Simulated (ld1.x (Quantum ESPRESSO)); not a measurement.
**What the settings do to the RRKJ potential of W**

Base potential:

ld1.x (Quantum ESPRESSO) 7.5 input, shortened:

```
&input
   title='W', zed=74., rel=1, dft='PBE', iswitch=3,
   config='[Xe] 4f14 5d4 6s1.5 6p0'
 /
 &inputp
   pseudotype=2, tm=.false., rho0=0.001, lloc=0,
   nlcc=.true., new_core_ps=.true.
 /
4
5P  2  1   6.00   0.00  1.60  1.60  0.0
5D  3  2   4.00   0.00  2.70  2.70  0.0
4F  4  3  14.00   0.00  1.15  1.15  0.0
5S  1  0   2.00   0.00  1.15  1.15  0.0
 &test
   configts(1)='4f14 5s2 5p6 5d4 6s1.5 6p0'
 /
```

Occupied shells without a wave of their own: 6s. They enter only through the test configuration that unscreens the potential, and ld1.x also counts them in the model core charge.

Cutoffs, loose and tight: the cutoffs (Ry, on a coarse ladder) from which the occupation-weighted sum of valence levels, in a spherical-Bessel basis at the reference potential, stays within 10 and 1 mRy of its value at 400 Ry. They do not see the model core or the augmentation charge, which bear on the density cutoff. Test errors are all-electron minus pseudo excitation energies from the reference, over the configurations 4f14 5s2 5p6 5d4 6s2 6p0; 4f14 5s2 5p6 5d4 6s1 6p0; 4f14 5s2 5p6 5d4 6s0 6p0; 4f14 5s2 5p5 5d4 6s2 6p0; 4f14 5s2 5p6 5d2 6s0 6p0; 4f14 5s2 5p6 5d3 6s2 6p1; 4f13 5s2 5p6 5d5 6s2 6p0. A dash means not determined; rows that change the core or the reference have their own tests. The largest error is taken over the tests solved by every variant that gives reliable tests at all: 4f14 5s2 5p6 5d2 6s0 6p0; 4f14 5s2 5p6 5d3 6s2 6p1; 4f14 5s2 5p6 5d4 6s0 6p0.

With those shells counted twice in exchange and correlation these files are broken, and their errors move erratically; no question is asked of them.

A true bound ghost makes a file unfit for plane-wave use even where its test errors are small: the radial tests pick states by their node count and pass the ghost by. Where a test does run into it, the solver fails or the error is huge.

| change | outcome | cutoff, loose | cutoff, tight | bound ghosts | largest test error (meV) |
| --- | --- | --- | --- | --- | --- |
| base | generated | 260 Ry | over 300 Ry | none | -989 |
| all radii but the core radius scaled by about 0.75 (s 0.86, p 1.20, d 2.02, f 0.86 bohr) | failed: compute_phi: phi has nodes before r_c | – | – | – | – |
| all radii but the core radius scaled by about 0.82 (s 0.94, p 1.30, d 2.20, f 0.94 bohr) | failed: compute_phi: phi has nodes before r_c | – | – | – | – |
| all radii but the core radius scaled by about 0.91 (s 1.04, p 1.46, d 2.46, f 1.04 bohr) | generated | 300 Ry | over 300 Ry | none | -967 |
| all radii but the core radius scaled by about 0.95 (s 1.10, p 1.52, d 2.58, f 1.10 bohr) | failed: compute_chi: n is too large | – | – | – | – |
| all radii but the core radius scaled by about 1.05 (s 1.22, p 1.68, d 2.84, f 1.22 bohr) | generated, misses its reference levels by 0.16 eV | 230 Ry | over 300 Ry | none | no test is counted, since the test run did not reproduce the reference configuration |
| all radii but the core radius scaled by about 1.11 (s 1.28, p 1.78, d 2.98, f 1.28 bohr) | generated, misses its reference levels by 0.23 eV | 200 Ry | over 300 Ry | none | no test is counted, since the test run did not reproduce the reference configuration |
| all radii but the core radius scaled by about 1.16 (s 1.34, p 1.86, d 3.14, f 1.34 bohr) | generated, misses its reference levels by 0.35 eV | 180 Ry | 300 Ry | none | no test is counted, since the test run did not reproduce the reference configuration |
| all radii but the core radius scaled by about 1.24 (s 1.42, p 1.98, d 3.34, f 1.42 bohr) | generated, misses its reference levels by 0.52 eV | 160 Ry | 300 Ry | none | no test is counted, since the test run did not reproduce the reference configuration |
| all radii but the core radius scaled by about 1.31 (s 1.50, p 2.10, d 3.52, f 1.50 bohr) | generated, misses its reference levels by 0.78 eV | 160 Ry | 260 Ry | d | no test is counted, since the test run did not reproduce the reference configuration |
| all radii but the core radius scaled by about 1.40 (s 1.60, p 2.24, d 3.78, f 1.60 bohr) | generated, misses its reference levels by 1.34 eV | 140 Ry | 230 Ry | d | no test is counted, since the test run did not reproduce the reference configuration |

Reading the sweep of the scale of all radii but the core radius (base = 1) (base included, trends over the rows without a ghost): The loose cutoff falls from 300 Ry at 0.91 to 160 Ry at 1.24. A larger radius leaves more room for a smooth pseudo-wave, so fewer plane waves are needed; a smaller one forces it to follow the all-electron wave where it bends sharply. Bound ghosts are found at 1.31, 1.4. The generation fails at 0.75, 0.82, 0.95.

Time and hardware: 11 timed runs behind this (3 unconverged or failed) lasted 0.15 to 16 s of wall time each (median 5.1 s), on one thread (processor not recorded).
